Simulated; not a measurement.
Reactions of C2H5ClGeSi (`Cl[SiH2]C#[C][GeH3]`).

Isolated molecules relaxed with PBE0-D4/def2-TZVP; ΔE leaves out vibrations. CBS: MP2 limit from def2 TZ/QZ plus the TZ coupled-cluster correction, frozen cores. This one scheme is used for every species. Functionals use def2-TZVPP. For Ge outer-core shells are correlated without core-valence functions, which leaves a few kJ/mol of doubt a bond. Scalar relativity is left out up to krypton. One conformer a species, not always the lowest.

```tsv
reaction	CCSD(T)/CBS(def2) (kcal/mol)
`Cl[SiH2]C#[C][GeH3]` + `F[Si](S)(Cl)Cl` → `F[Si](Cl)(Cl)S[SiH2]Cl` + `C#[C][GeH3]`	-6.6
`Cl[SiH2]C#[C][GeH3]` + H₂O → `OC#[C][GeH3]` + `[SiH3]Cl`	33.3
`Cl[SiH2]C#[C][GeH3]` + H–F → `F[SiH2]C#[C][GeH3]` + HCl	?
`Cl[SiH2]C#[C][GeH3]` + `N[SiH2]F` → `F[SiH2]N[SiH2]Cl` + `C#[C][GeH3]`	-6.9
`Cl[SiH2]C#[C][GeH3]` + H₂O → `O[SiH2]C#[C][GeH3]` + HCl	1.2
`Cl[SiH2]C#[C][GeH3]` + `C=[CH][AlH2]` → `C=[CH][AlH][SiH2]Cl` + `C#[C][GeH3]`	8.0
`Cl[SiH2]C#[C][GeH3]` + H₂ → `[SiH3]C#[C][GeH3]` + HCl	18.1
`Cl[SiH2]C#[C][GeH3]` + `F[SiH](F)O[SiH2]Cl` → `[SiH3]C#[C][GeH3]` + `F[Si](F)(Cl)O[SiH2]Cl`	?
```

(1) Fill in the missing values. (Best estimate.)

Largest T1 diagnostic: 0.013, for `OC#[C][GeH3]`.

## Answers

(1) The program gave: `Cl[SiH2]C#[C][GeH3]` + H–F → `F[SiH2]C#[C][GeH3]` + HCl: -8.7 kcal/mol; `Cl[SiH2]C#[C][GeH3]` + `F[SiH](F)O[SiH2]Cl` → `[SiH3]C#[C][GeH3]` + `F[Si](F)(Cl)O[SiH2]Cl`: 0.0 kcal/mol.

Wall-clock times of runs on species here (2 to 11 atoms): PBE0-D4/def2-TZVPP single point (19 runs), 0.05 to 9 s each on 2 to 4 threads, plus one NVIDIA H100 GPU for 2 of the runs; PBE0-D4/def2-TZVP vibrational analysis (16 runs), 0.15 s to 9 min each on 2 to 4 threads, plus one NVIDIA H100 GPU for one of the runs. They ran on various AMD EPYC, Arm Neoverse and Intel Xeon processors (where recorded). Some hosts and some GPUs were shared, and the program was a development build.
